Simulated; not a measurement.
Abridged output of a molecular run:

```
Functional definition: HF
1741 factors; integrals over basis functions are off by at most 1.0e-3 eV
mean field evaluation 1: about -22363.9773 eV, gradient 3.6e1 eV
mean field evaluation 2: about -22364.2908 eV, gradient 3.6e1 eV
mean field evaluation 4: about -22367.8969 eV, gradient 5.2e0 eV
mean field evaluation 8: about -22367.9814 eV, gradient 3.0e-1 eV
mean field -22367.98197679 eV, -822.0081760842 hartree, gradient 6.6e-6 eV, S^2 0.000000; 0 other end points of the search recorded, 0 dependent functions left out
13 core orbitals not correlated: weight in the atoms' cores, before any rotation towards them, 1.000 or more for the frozen orbitals, at most 0.000 for the correlated occupied ones
reference -22367.98197679 eV, -822.0081760842 hartree; 16, 16 occupied and 274, 274 virtual orbitals, 1741 factors
second order -23.67572927 eV of doubles, -0.00000000 eV of singles
cycle   1  -24.65635179 eV  change   -9.8e-1 eV  update   1.0e-1
cycle   2  -25.28844022 eV  change   -6.3e-1 eV  update   2.9e-2
cycle   3  -25.38957044 eV  change   -1.0e-1 eV  update   1.4e-2
cycle   4  -25.38179226 eV  change    7.8e-3 eV  update   3.3e-3
cycle   5  -25.38111108 eV  change    6.8e-4 eV  update   1.7e-3
cycle   6  -25.38116099 eV  change   -5.0e-5 eV  update   5.5e-4
cycle   7  -25.38095973 eV  change    2.0e-4 eV  update   2.3e-4
cycle   8  -25.38098069 eV  change   -2.1e-5 eV  update   7.1e-5
cycle   9  -25.38099828 eV  change   -1.8e-5 eV  update   2.2e-5
perturbative correction -1.02827724 eV, -0.0377884916 hartree
Total energy: -22394.39125231 eV, -822.9786990589 hartree
```

Its atoms:

Z-matrix (Å, degrees):
```
C
N 1 1.444
H 1 1.097 2 110.3
H 1 1.092 2 110.5 3 -119.1
H 1 1.099 2 112.4 3 120.4
C 2 1.443 1 113.6 3 -58.5
Si 2 1.709 1 120.4 3 145.0
H 6 1.097 2 110.4 1 59.2
H 6 1.092 2 110.5 1 178.2
H 6 1.100 2 112.5 1 -60.9
S 7 2.153 2 117.3 1 69.6
H 7 1.483 2 106.5 1 -168.3
H 7 1.482 2 108.7 1 -45.6
H 11 1.344 7 94.8 2 70.2
```

Problem. Which basis set was used?
A. def2-QZVPP
B. def2-SVPD
C. def2-SVP
D. def2-TZVPP

Solution. D. It gives 303 functions.

Problem. Write the keys of the input that set method, charge and spin (a neutral closed shell needs none for the last two).

Solution. 
```yaml
correlation: {method: ccsd_t}
```

Wall-clock time of a run on this molecule (14 atoms): CCSD(T)/def2-TZVPP single point, 14 min. It ran on 4 threads of Arm Neoverse V2. The host was shared, and the program was a development build.
